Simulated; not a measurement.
hexafluoroethane (C$_{2}$F$_{6}$), singlet, geometry from GFN2-xTB.

Input for the program:
Input:
```yaml
crystal:
  periodic: [false, false, false]
  atoms:
    - {symbol: F, position_ang: [1.40411511, -0.28283952, -1.02131229]}
    - {symbol: C, position_ang: [0.76712540, -0.06168844, 0.12248110]}
    - {symbol: F, position_ang: [1.24344065, 1.05549696, 0.65908857]}
    - {symbol: F, position_ang: [1.02641252, -1.06809983, 0.94881838]}
    - {symbol: C, position_ang: [-0.76712540, 0.06168844, -0.12248110]}
    - {symbol: F, position_ang: [-1.02641252, 1.06809983, -0.94881838]}
    - {symbol: F, position_ang: [-1.24344065, -1.05549696, -0.65908857]}
    - {symbol: F, position_ang: [-1.40411511, 0.28283952, 1.02131229]}
basis:
  gaussian:
    orbitals: STO-3G
magnetization: {spin_polarized: false}
correlation: {method: mp2}
```

Problem. What is the computed number of basis functions (MP2/STO-3G run with an electronic-structure code)?

Solution. 40

Problem. Give the total energy at the level MP2/STO-3G.

Solution. -663.2281 Eh

Problem. What MP2 correlation energy does MP2/STO-3G give?

Solution. -0.1857 Eh
